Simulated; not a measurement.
Reaction (ligand exchange at a B–C bond): `OB(O)c1ccsc1` + H₂S → `OB(O)S` + `c1ccsc1`

Gas-phase electronic energies from the program, PBE0-D4/def2-TZVP geometries. CCSD(T)/CBS adds triple-zeta CCSD(T) − MP2 to the extrapolated MP2 energy (def2 sets, frozen cores). This one scheme is used for every species. Functionals use def2-TZVPP. B3LYP here is the variant with VWN-RPA as its local correlation; programs differ in this. One conformer a species, not always the lowest.

`OB(O)c1ccsc1`:

```xyz
13

O    -1.356   -0.761   -2.003
B    -1.114   -0.739   -0.662
O    -1.957   -1.449    0.150
C     0.095    0.086   -0.137
C     0.507    0.233    1.220
C     1.608    1.020    1.373
S     2.164    1.596   -0.134
C     0.928    0.788   -0.972
H    -2.123   -1.298   -2.219
H    -1.735   -1.396    1.080
H     0.009   -0.226    2.067
H     2.117    1.289    2.285
H     0.858    0.858   -2.048
```

H₂S:

```xyz
3

S    -0.411   -0.458    0.068
H     0.472   -0.137   -0.889
H    -0.061    0.595    0.821
```

`OB(O)S`:

Cartesian coordinates in Å:
```
O -0.260 1.069 0.488
B -0.065 -0.037 -0.287
O -0.433 -0.004 -1.592
S 0.669 -1.613 0.279
H 0.020 0.984 1.399
H -0.812 0.845 -1.838
H 0.881 -1.245 1.552
```

`c1ccsc1`:

Cartesian coordinates in Å:
```
C 0.498 -0.825 -0.247
C -0.476 -0.008 -0.873
C -0.854 1.044 -0.092
S -0.028 1.040 1.399
C 0.836 -0.373 0.995
H 0.930 -1.709 -0.697
H -0.879 -0.192 -1.860
H -1.572 1.818 -0.315
H 1.545 -0.796 1.689
```

**Question.** Is it downhill or uphill in electronic energy at CCSD(T)/CBS, and by how much? (Best estimate.)

**Answer.** Computed: Downhill: ΔE = -27.6 kJ/mol.

**Question.** What do these levels give: PBE0-D4, B3LYP-D4, ωB97M-V, PBE, r2SCAN, B3LYP, HF/def2-TZVPP, CCSD/def2-TZVPP, CCSD(T)/def2-TZVPP, HF/def2-QZVPP, MP2/def2-QZVPP, MP2/CBS(def2)? (An estimate is asked.)

**Answer.** Computed: PBE0-D4 -30.5, B3LYP-D4 -27.1, ωB97M-V -28.9, PBE -33.9, r2SCAN -32.8, B3LYP -32.2, HF/def2-TZVPP -32.8, CCSD/def2-TZVPP -26.5, CCSD(T)/def2-TZVPP -25.7, HF/def2-QZVPP -32.6, MP2/def2-QZVPP -28.2, MP2/CBS(def2) -29.1 kJ/mol.

Largest T1 diagnostic among the species: 0.013.

The D4 term adds +5.1 kJ/mol with B3LYP and +3.5 kJ/mol with PBE0; it sums over pairs of atoms, weighted by their polarisabilities, and B3LYP, whose exchange is more repulsive, gets the larger term. In def2-TZVPP, CCSD(T) changes the Hartree–Fock value by +7.1 kJ/mol (the triples alone add +0.8 kJ/mol) and MP2 changes it by +5.6 kJ/mol.

Wall times of runs on species here (3 to 13 atoms): PBE0-D4/def2-TZVPP single point (4 runs), 0.25 to 3.7 s each on 2 to 4 threads, plus one NVIDIA H100 GPU for one of the runs; B97M-V/def2-TZVPP single point (3 runs), 0.55 to 8.5 s each on 2 to 4 threads; CCSD(T)/def2-QZVPP single point, 8 s on 2 threads; MP2/def2-QZVPP single point (3 runs), 5.5 to 47 s each on 2 to 4 threads, plus one NVIDIA H100 GPU for one of the runs; PBE0-D4/def2-TZVP relaxation (4 runs), 0.6 to 23 s each on 2 to 4 threads, plus one NVIDIA H100 GPU for one of the runs; PBE0-D4/def2-TZVP vibrational analysis (3 runs), 2.9 s to 1.9 min each on 2 to 4 threads. They ran on AMD EPYC 7R13 or AMD EPYC 7R43 (where recorded). Some hosts and some GPUs were shared, and the program was a development build.
